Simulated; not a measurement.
`NC[SiH2]O` and `NC[SiH](O)Br` differ in one atom or group.

PBE0-D4/def2-TZVP geometries, multiplicity 1. Each molecule was computed in one conformer, which needn't be the lowest.

Scalar relativity is left out up to krypton.

```csv
property,`NC[SiH2]O`
LUMO energy (B3LYP/def2-TZVPP) / eV,0.16
HOMO energy (B3LYP/def2-TZVPP) / eV,-7.04
HOMO–LUMO gap (PBE/def2-TZVPP) / eV,5.41
HOMO energy (PBE0/def2-TZVPP) / eV,-7.26
size of the dipole moment (ωB97M-V/def2-TZVPP) / D,2.94
size of the dipole moment (PBE/def2-TZVPP) / D,2.91
```

**Question.** Give the same properties after the change, and the shifts. (Best estimate.)

**Answer.** The calculation gave: 
| property | `NC[SiH](O)Br` | shift |
| --- | --- | --- |
| LUMO energy (B3LYP/def2-TZVPP) / eV | -0.07 | -0.23 |
| HOMO energy (B3LYP/def2-TZVPP) / eV | -6.54 | 0.50 |
| HOMO–LUMO gap (PBE/def2-TZVPP) / eV | 4.74 | -0.67 |
| HOMO energy (PBE0/def2-TZVPP) / eV | -6.77 | 0.49 |
| size of the dipole moment (ωB97M-V/def2-TZVPP) / D | 1.61 | -1.33 |
| size of the dipole moment (PBE/def2-TZVPP) / D | 1.43 | -1.48 |

With PBE0 the HOMO rises by 0.49 eV and the LUMO falls by 0.24 eV, so the gap narrows by about 0.73 eV. PBE moves the HOMO by 0.43 eV and ωB97M-V by 0.54 eV. Dipoles are sizes alone; their direction can turn.

B3LYP here is the variant with VWN-RPA as its local correlation; programs differ in this.

Spin–orbit coupling is left out; it splits and shifts lone-pair levels of the heavy atoms by tenths of an eV.

Positive LUMOs are unbound, so they and the gaps depend on the basis.

Wall-clock times of runs on species here (11 atoms): PBE0-D4/def2-TZVPP single point (2 runs), 3.3 to 6.5 s each on 2 threads; B97M-V/def2-TZVPP single point, 11 s on 2 threads; PBE0-D4/def2-TZVP relaxation (2 runs), 15 to 44 s each on 2 threads, plus one NVIDIA H100 GPU for one of the runs; PBE0-D4/def2-TZVP vibrational analysis, 2.5 min on 2 threads. They ran on AMD EPYC 7R13 or Arm Neoverse V2. The hosts and some GPUs were shared, so the times are rough. The program was a development build.
